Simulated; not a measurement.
Isolated molecules relaxed with PBE0-D4/def2-TZVP; ΔE leaves out vibrations. CCSD(T)/CBS adds triple-zeta CCSD(T) − MP2 to the extrapolated MP2 energy (def2 sets, frozen cores). This one scheme is used for every species. One conformer a species, not always the lowest.

`COB(S)S` + HCl → `SB(S)Cl` + CH₃OH  (ligand exchange at a B–O bond)

```json
{"level": "HF/def2-TZVPP", "ΔE (kJ/mol)": "47.1"}
{"level": "MP2/CBS(def2)", "ΔE (kJ/mol)": "37.2"}
```

(1) What does CCSD(T)/CBS give? (Best estimate.)

Largest T1 diagnostic among the species: 0.013.

Results:

(1) The calculation gave: +41.9 kJ/mol. The listed levels differ from it by 5.2, -4.7 kJ/mol.

CCSD(T)/CBS has its own doubt, a few kJ/mol and more with outer-core shells, so smaller differences from it don't rank the levels.

Wall-clock times of runs on species here: PBE0-D4/def2-TZVP vibrational analysis (3 runs), 1.5 to 47 s each. They ran on 2 to 4 threads of Arm Neoverse V1 (where recorded). Some shared hosts; development build.
